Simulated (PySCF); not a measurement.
Isomers of C5H15PSi. The calculation used PBE0-D3(BJ)/def2-SVP geometry optimisation, gas phase (PySCF 2.14.0). Energies are electronic, without zero-point or thermal terms, for one conformer each. No frequencies were run at this level. Point groups hold within 0.08 Å.

Task: Rank from lowest to highest electronic energy at this level (kJ/mol).
A. `CP(C)[Si](C)(C)C`
B. `[CH3:1][CH:2]([CH3:3])[P:4]([CH3:5])[CH2:6][SiH3:7]` with C1–C2–P4–C5 -67°, C2–P4–C6–Si7 177°

Result: A (0.0), B (116.6).

| SMILES | E (Eh) | E rel (kJ/mol) | dipole (D) | point group | A, B, C (MHz) |
| --- | --- | --- | --- | --- | --- |
| CP(C)[Si](C)(C)C | -829.63373 | 0.0 | 1.38 | near Cs | 2043, 1264, 1121 |
| CC(C)P(C)C[SiH3] | -829.58931 | 116.6 | 1.67 | C1 | 3102, 923.4, 766.6 |

Task: How do the relative energies change in single points at PBE0/pcSseg-1 (no added dispersion term) on the same geometries?

Result: 
```
          SMILES  PBE0-D3(BJ)/def2-SVP (kJ/mol)  PBE0/pcSseg-1 (kJ/mol)  shift
CP(C)[Si](C)(C)C                            0.0                     0.0    0.0
CC(C)P(C)C[SiH3]                          116.6                   121.6   +5.0
```

Each column counts from its own lowest isomer. The order is unchanged; the largest shift is 5.0 kJ/mol.

Wall time of the runs with 22 atoms in the input: PBE0/pcSseg-1 NMR shielding (2 runs), 33 to 44 s each; PBE0-D3(BJ)/def2-SVP geometry optimisation (2 runs), 2.5 to 2.7 min each. They ran on one thread of Arm Neoverse V2 or Intel Xeon Platinum 8488C. This isn't a like-for-like benchmark. The hosts were shared with other jobs, which can slow a run.
